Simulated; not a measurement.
All-electron atom: the zinc ion Zn4+ in [Ne] 3s2 3p5.75 3d8 4s0.25 (fractional occupations, a model configuration).

All-electron calculation, Dirac Kohn-Sham, LDA (Slater exchange, Perdew-Wang correlation), spin-unpolarised, spherical densities, finite nucleus; open shells fill j = l - 1/2 first; Fermi nuclear charge, rms radius 3.9283 fm. Program: a radial shooting solver on a logarithmic mesh with Libxc functionals.

Energy parts (eV):
total: -48643.979
kinetic: 49534.732
electron-nucleus: -115656.987
Hartree: 19291.532
exchange-correlation: -1813.255

Orbitals (lengths in bohr, moments of r in powers of bohr; <r^-3> diverges for s and p1/2; r(max) is where P^2 peaks; r(90%) holds 90 % of the orbital's charge):
orbital,occ.,eigenvalue (eV),r(90%),<r^-3>,r(max),<r^2>
1s1/2,2,-9576.223,0.0900,-,0.03296,0.003415
2s1/2,2,-1227.404,0.351,-,0.1897,0.06051
2p1/2,2,-1090.747,0.321,-,0.1502,0.04725
2p3/2,4,-1066.924,0.326,768.4,0.1530,0.04878
3s1/2,2,-196.8533,1.00,-,0.5856,0.5201
3p1/2,2,-153.1870,1.06,-,0.5819,0.5573
3p3/2,3.75,-149.9633,1.07,104.8,0.5898,0.5730
3d3/2,4,-76.4117,1.27,11.69,0.5437,0.7266
3d5/2,4,-75.9730,1.28,11.42,0.5463,0.7338
4s1/2,0.25,-50.6189,2.65,-,1.648,3.778

The highest occupied level is 4s1/2 at -50.619 eV. The density falls to 0.001 e/bohr^3 at r = 2.63 bohr.

The run behind this took 0.09 s of wall time on one thread (processor not recorded).
